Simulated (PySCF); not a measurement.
In(F)2(OH)(OH2) (F2H3InO2), SMILES O.[OH][In]([F])[F] (of its parts, which are bonded in the computed structure), neutral, multiplicity 1.

The structure is a stationary point at r2SCAN-D4/def2-SVP. The structure was generated by enumeration; whether it is a known compound was not checked. The def2 effective core potentials stand for the cores of In; spin–orbit coupling is left out. Other conformers were not sampled.

Calculation: TDDFT-CAM-B3LYP/def2-SVPD (PySCF 2.14.0).

Vertical excitations. 

| state | energy (eV) | λ (nm) | f | main pairs |
|---|---|---|---|---|
| S1 | 5.42 | 229 | 0.023 | HOMO→LUMO 94 % |
| S2 | 6.47 | 192 | 0.148 | HOMO−1→LUMO 84 % |
| S3 | 6.87 | 180 | 0.021 | HOMO−4→LUMO 68 %, HOMO−2→LUMO 20 % |
| S4 | 6.89 | 180 | 0.042 | HOMO−2→LUMO 58 %, HOMO−4→LUMO 23 % |
| S5 | 7.11 | 174 | 0.027 | HOMO−3→LUMO 84 % |
| S6 | 7.29 | 170 | 0.035 | HOMO−5→LUMO 82 % |
| S7 | 8.04 | 154 | 0.067 | HOMO−6→LUMO 58 %, HOMO→LUMO+1 24 % |
| S8 | 8.15 | 152 | 0.055 | HOMO→LUMO+1 43 %, HOMO→LUMO+2 20 %, HOMO−6→LUMO 17 % |
| S9 | 8.27 | 150 | 0.030 | HOMO→LUMO+2 54 %, HOMO→LUMO+3 10 %, HOMO→LUMO+1 9 % |
| S10 | 8.45 | 147 | 0.028 | HOMO−1→LUMO+1 40 %, HOMO−7→LUMO 27 %, HOMO→LUMO+1 9 %, HOMO−1→LUMO+3 6 % |
| T1 | 4.93 | 251 | 0 | HOMO→LUMO 91 % |
| T2 | 5.33 | 232 | 0 | HOMO−1→LUMO 90 % |
| T3 | 6.35 | 195 | 0 | HOMO−2→LUMO 82 % |
| T4 | 6.47 | 192 | 0 | HOMO−4→LUMO 80 % |
Triplets are in the Tamm–Dancoff approximation, which puts them higher than full response would, so one can lie above its singlet here.
